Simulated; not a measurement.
A set of 12 reactions (ligand exchange), with CCSD(T)/CBS values in kJ/mol:

```tsv
reaction	ΔE
`B[SiH]1CO1` + H₂S → `S[SiH]1CO1` + BH₃	-75.7
`N[SiH2]O[SiH2][SiH3]` + `N[Si](O)(O)O` → `N[SiH2]O[Si](N)(O)O` + `O[SiH2][SiH3]`	2.6
`[SiH3]N[SiH2]O[SiH3]` + H₂S → `[SiH3]N[SiH2]S` + `O[SiH3]`	60.8
`F[SiH2]N([SiH3])[SiH3]` + `C=C[SiH2]O` → `C=C[SiH2]O[SiH3]` + `F[SiH2]N[SiH3]`	-52.0
`N=C([SiH3])O[SiH3]` + `[OH][AlH][SiH3]` → `[SiH3][O][AlH][SiH3]` + `N=C(O)[SiH3]`	-24.5
`F[SiH](Cl)[O][GeH3]` + H–F → `F[SiH](F)[O][GeH3]` + HCl	-49.6
`O[SiH2][SiH2]F` + `CN[SiH2]O` → `CN([SiH2]O)[SiH2]F` + `O[SiH3]`	-98.1
`[CH3][GeH]([F])[CH]=O` + HCl → `[CH3][GeH]([F])[Cl]` + `C=O`	-104.8
`O[Si](O)(O)[O][GaH2]` + `CNC` → `CN(C)[Si](O)(O)O` + `[OH][GaH2]`	79.5
`[SiH3]N[SiH2]O[SiH3]` + `C[NH][GeH3]` → `C[N]([SiH3])[GeH3]` + `N[SiH2]O[SiH3]`	-0.1
`C=C(N)[O][GeH3]` + `N[SiH3]` → `[SiH3][NH][GeH3]` + `C=C(N)O`	13.0
`NC1=C[SiH]1[SiH3]` + `CSBO` → `CSBO[SiH3]` + `NC1=C[SiH2]1`	-84.8
```

Gas-phase electronic energies from the program, PBE0-D4/def2-TZVP geometries. CCSD(T)/CBS adds triple-zeta CCSD(T) − MP2 to the extrapolated MP2 energy (def2 sets, frozen cores). This one scheme is used for every species. DFT in def2-TZVPP. B3LYP here is the variant with VWN-RPA as its local correlation; programs differ in this. For Ga, Ge outer-core shells are correlated without core-valence functions, which leaves a few kJ/mol of doubt a bond. Scalar relativity is left out up to krypton. Each species was taken in one conformer, which may not be the lowest. Close contacts that the SMILES don't draw, and that count in the energies: Ga···O 2.20 Å in `O[Si](O)(O)[O][GaH2]`.

**Question.** Give the mean, mean absolute and largest difference (level minus CCSD(T)/CBS, kJ/mol) for: PBE-D4, PBE0-D4, B3LYP-D4, ωB97M-V, B2PLYP, r2SCAN, B3LYP, SCS-MP2/def2-TZVPP, CCSD/def2-TZVPP, HF/def2-QZVPP, SCS-MP2/def2-QZVPP, HF/CBS(def2), MP2/CBS(def2), CCSD/CBS(def2). (Estimate.)

**Answer.** The program gave:
```
             level  mean  mean absolute  largest
            PBE-D4   5.2           10.0     26.8
           PBE0-D4   3.0            6.1     18.9
          B3LYP-D4   0.4            3.2     -7.7
           ωB97M-V  -0.7            0.9     -2.1
            B2PLYP  -1.3            2.5     -7.3
            r2SCAN   1.3            3.6      8.4
             B3LYP  -0.3            4.8     13.7
SCS-MP2/def2-TZVPP  -2.7            4.2     -9.7
   CCSD/def2-TZVPP  -0.5            2.4     -7.7
     HF/def2-QZVPP  -6.7           12.7    -27.0
SCS-MP2/def2-QZVPP  -3.1            4.1    -10.9
      HF/CBS(def2)  -6.7           12.8    -27.3
     MP2/CBS(def2)  -2.7            4.2    -12.1
    CCSD/CBS(def2)  -0.8            2.0     -3.7
```

The largest T1 diagnostic in the set is 0.018, for `B[SiH]1CO1` (customary mark 0.02).

CCSD(T)/CBS is a level of theory with its own doubt, and the functionals carry their triple-zeta basis error, so these figures describe this set and don't rank the functionals.

Wall times of runs on species here (2 to 16 atoms): PBE-D4/def2-TZVPP single point (44 runs), 0.2 to 18 s each on 2 to 4 threads, plus one NVIDIA H100 GPU for 6 of the runs; B3LYP-D4/def2-TZVPP single point (44 runs), 0.25 to 23 s each on 2 to 4 threads, plus one NVIDIA H100 GPU for 6 of the runs; B97M-V/def2-TZVPP single point (34 runs), 0.45 to 23 s each on 2 to 4 threads, plus one NVIDIA H100 GPU for 3 of the runs; wB97M-V/def2-TZVPP single point (44 runs), 0.55 to 39 s each on 2 to 4 threads, plus one NVIDIA H100 GPU for 6 of the runs; PBE0-D4/def2-TZVP relaxation (44 runs), 0.6 s to 4 min each on 2 to 4 threads, plus one NVIDIA H100 GPU for 7 of the runs; PBE0-D4/def2-TZVP vibrational analysis (34 runs), 1.2 s to 9.5 min each on 2 to 4 threads, plus one NVIDIA H100 GPU for 4 of the runs. They ran on various AMD EPYC, Arm Neoverse and Intel Xeon processors (where recorded). Some hosts and some GPUs were shared, and the program was a development build.
